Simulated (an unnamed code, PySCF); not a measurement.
Gas-phase reaction R1 + 2 R2 → P1 + 2 P2, each structure at its B3LYP-D3(BJ)/def2-SVP stationary point, reached from a drawn start (curvature not checked).
P1, C4H14Al2O2 (SMILES [CH3][Al]([CH3])[OH].[CH3][Al]([CH3])[OH]) (charge 0, multiplicity 1, Z-matrix in Å and degrees):
```
O
H 1 0.9634
Al 1 1.8838 2 123.40
Al 1 1.8838 2 123.40 3 -131.58
O 3 1.8839 1 80.83 2 -140.70
H 5 0.9635 3 123.39 1 -140.76
C 3 1.9611 1 109.24 2 -29.22
H 7 1.1039 3 112.05 1 -46.89
H 7 1.1045 8 107.10 3 123.00
H 7 1.1051 8 107.26 9 113.66
C 3 1.9611 1 113.16 2 112.24
H 11 1.1039 3 112.04 1 41.09
H 11 1.1045 12 107.11 3 122.96
H 11 1.1051 12 107.25 13 113.66
C 4 1.9611 1 109.18 2 29.17
H 15 1.1039 4 112.03 1 47.61
H 15 1.1044 16 107.12 4 -123.02
H 15 1.1051 16 107.26 17 -113.67
C 4 1.9611 1 113.19 2 -112.28
H 19 1.1039 4 112.02 1 -40.41
H 19 1.1044 20 107.13 4 -123.02
H 19 1.1051 20 107.25 21 -113.67
```
R1, C4H16Al2N2 (SMILES [CH3][Al]([CH3])[NH2].[CH3][Al]([CH3])[NH2]) (charge 0, multiplicity 1):
```json
[
 {"atom": "Al", "x (Å)": "-0.0401", "y (Å)": "-0.0009", "z (Å)": "-1.4292"},
 {"atom": "Al", "x (Å)": "0.0401", "y (Å)": "0.0003", "z (Å)": "1.4294"},
 {"atom": "N", "x (Å)": "1.3672", "y (Å)": "0.0020", "z (Å)": "-0.0383"},
 {"atom": "H", "x (Å)": "1.9798", "y (Å)": "0.8198", "z (Å)": "-0.0558"},
 {"atom": "H", "x (Å)": "1.9811", "y (Å)": "-0.8149", "z (Å)": "-0.0551"},
 {"atom": "N", "x (Å)": "-1.3672", "y (Å)": "-0.0051", "z (Å)": "0.0385"},
 {"atom": "H", "x (Å)": "-1.9830", "y (Å)": "0.8103", "z (Å)": "0.0554"},
 {"atom": "H", "x (Å)": "-1.9778", "y (Å)": "-0.8244", "z (Å)": "0.0558"},
 {"atom": "C", "x (Å)": "-0.0702", "y (Å)": "1.7412", "z (Å)": "-2.3466"},
 {"atom": "H", "x (Å)": "-0.9710", "y (Å)": "1.8658", "z (Å)": "-2.9738"},
 {"atom": "H", "x (Å)": "-0.0564", "y (Å)": "2.5869", "z (Å)": "-1.6351"},
 {"atom": "H", "x (Å)": "0.7980", "y (Å)": "1.8733", "z (Å)": "-3.0169"},
 {"atom": "C", "x (Å)": "-0.0613", "y (Å)": "-1.7421", "z (Å)": "-2.3486"},
 {"atom": "H", "x (Å)": "-0.0368", "y (Å)": "-2.5886", "z (Å)": "-1.6384"},
 {"atom": "H", "x (Å)": "-0.9647", "y (Å)": "-1.8730", "z (Å)": "-2.9708"},
 {"atom": "H", "x (Å)": "0.8039", "y (Å)": "-1.8665", "z (Å)": "-3.0241"},
 {"atom": "C", "x (Å)": "0.0609", "y (Å)": "1.7435", "z (Å)": "2.3451"},
 {"atom": "H", "x (Å)": "0.0392", "y (Å)": "2.5882", "z (Å)": "1.6327"},
 {"atom": "H", "x (Å)": "-0.8061", "y (Å)": "1.8704", "z (Å)": "3.0179"},
 {"atom": "H", "x (Å)": "0.9627", "y (Å)": "1.8750", "z (Å)": "2.9694"},
 {"atom": "C", "x (Å)": "0.0706", "y (Å)": "-1.7400", "z (Å)": "2.3501"},
 {"atom": "H", "x (Å)": "-0.7954", "y (Å)": "-1.8695", "z (Å)": "3.0236"},
 {"atom": "H", "x (Å)": "0.0531", "y (Å)": "-2.5871", "z (Å)": "1.6403"},
 {"atom": "H", "x (Å)": "0.9733", "y (Å)": "-1.8648", "z (Å)": "2.9745"}
]
```
R2: H2O (SMILES O), charge 0, multiplicity 1.
P2: NH3 (SMILES N), charge 0, multiplicity 1.

P less R. No zero-point or thermal terms. One arrangement of each flexible species, with no search for the lowest. No counterpoise correction.

Cores are frozen in the correlated methods.

Run with the unnamed code; PySCF for the D3/D4 terms. All values are computed, each at the level named.

| level | reaction energy (kcal/mol) |
|---|---|
| SVWN5/def2-TZVPP | -18.83 |
| PBE/def2-TZVPP | -19.72 |
| BLYP-D4/def2-TZVPP | -20.61 |
| r2SCAN-D3(BJ)/def2-TZVPP | -21.18 |
| B3LYP-D4/def2-TZVPP | -20.98 |
| PBE0-D3(BJ)/def2-TZVPP | -17.93 |
| wB97M-V/def2-TZVPP | -21.04 |
| SCS-MP2/cc-pV(T+d)Z | -21.49 |
| CCSD(T)/cc-pV(D+d)Z | ? |

**Question.** Complete the blanks.

**Answer.** 
- CCSD(T)/cc-pV(D+d)Z, reaction energy (kcal/mol): -22.64
